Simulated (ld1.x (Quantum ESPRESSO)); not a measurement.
# Building the ultrasoft potential for Se (Z = 34) (LDA (PZ), scalar-relativistic).

ld1.x (Quantum ESPRESSO) 7.5 input, shortened:

```
&input
   title='Se', zed=34., rel=1, dft='PZ', iswitch=3,
   config='[Ar] 3d10 4s2 4p3.5'
 /
 &inputp
   pseudotype=3, tm=.true., lloc=-1, rcloc=0.85,
   nlcc=.false.
 /
6
4S  1  0   2.00   0.00  0.95  1.20  0.0
4S  1  0   0.00   0.90  0.95  1.20  0.0
4P  2  1   3.50   0.00  1.10  1.45  0.0
4P  2  1   0.00   2.90  1.10  1.45  0.0
3D  3  2  10.00   0.00  0.65  0.90  0.0
3D  3  2   0.00  -2.85  0.65  0.90  0.0
 &test
   configts(1)='3d10 4s2 4p3.5'
 /
```

**Question.** Is a potential produced?

**Answer.** No. ld1.x (Quantum ESPRESSO) 7.5 stopped with "run_pseudo: Errors in PS-KS equation": the pseudo-atom solver did not find the valence states with the expected number of nodes, which is the usual sign of a ghost state. Before that it printed "Warning: n=1, l=0 expected 0 nodes, found 1".

Cost: the run behind this lasted 0.9 s of wall time on one thread (processor not recorded).
